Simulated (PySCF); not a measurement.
Molecule: `FCCBr`, C₂H₄BrF.

Mapped SMILES: `[F:1][CH2:2][CH2:3][Br:4]`. Hydrogens are named by the atom that carries them.

Geometry PBE0-D3(BJ)/def2-SVP throughout; GIAO in PySCF 2.14, gas phase, one conformer, non-relativistic; equivalent atoms averaged; functional PBE0.

(1) How do the absolute shieldings σ depend on the basis set? (ppm; last column core-seconds on shared hosts with different chips, so compare them loosely)

(2) Which nucleus moves most, in ppm?

(3) Taking the largest basis, pcSseg-2 (227 functions), as the yardstick, rank the others by their worst heavy-atom deviation.

Answers

(1) 
```
  basis set  functions     F1     C2     C3     Br4  H(C2)  H(C3)  core-s
     STO-3G         37  451.5  176.3  201.1  2721.5  30.48  31.09     3.8
   pcSseg-0         60  433.3  106.7  152.6  2355.6  28.15  29.81     3.1
      6-31G         62  416.9  121.1  161.7  2450.2  28.08  29.45     7.7
     6-31G*         82  420.6  115.5  154.3  2435.9  27.46  28.73     9.7
    cc-pVDZ         89  417.5  116.7  153.8  2418.9  26.93  28.11      11
   def2-SVP         94  424.9  114.6  153.8  2394.3  27.07  28.25      10
   pcSseg-1        112  411.3  100.3  141.4  2343.3  26.74  27.88     9.8
aug-cc-pVDZ        141  421.0  115.3  151.8  2432.4  26.77  27.90     8.9
  def2-TZVP        165  416.5  101.9  143.2  2388.2  26.98  28.07      22
    cc-pVTZ        189  415.0  103.3  144.3  2395.7  26.80  27.87      14
   pcSseg-2        227  415.9   97.3  139.8  2351.9  26.73  27.77      23
```

(2) Br4 (bromine bonded to C): from 2343.3 ppm with pcSseg-1 to 2721.5 ppm with STO-3G. The smallest spread is 3.32 ppm, at H(C3). Proton shifts span only some 12 ppm, so a few tenths of a ppm matter as much there as several ppm in carbon.

(3) pcSseg-1 8.5 ppm (112 functions), pcSseg-0 17.4 ppm (60 functions), def2-TZVP 36.3 ppm (165 functions), def2-SVP 42.5 ppm (94 functions), cc-pVTZ 43.9 ppm (189 functions), cc-pVDZ 67.0 ppm (89 functions), aug-cc-pVDZ 80.6 ppm (141 functions), 6-31G* 84.1 ppm (82 functions), 6-31G 98.3 ppm (62 functions), STO-3G 369.7 ppm (37 functions).

Relativistic effects, spin–orbit coupling among them, are left out; they matter for Br and for the light atoms bonded to it.

A small basis that lands close on one nucleus may do so by chance; judge by the trend and by all nuclei.

Hardware for the timed runs behind this: one thread of various Arm Neoverse processors (where recorded). Some machines were shared with other jobs.
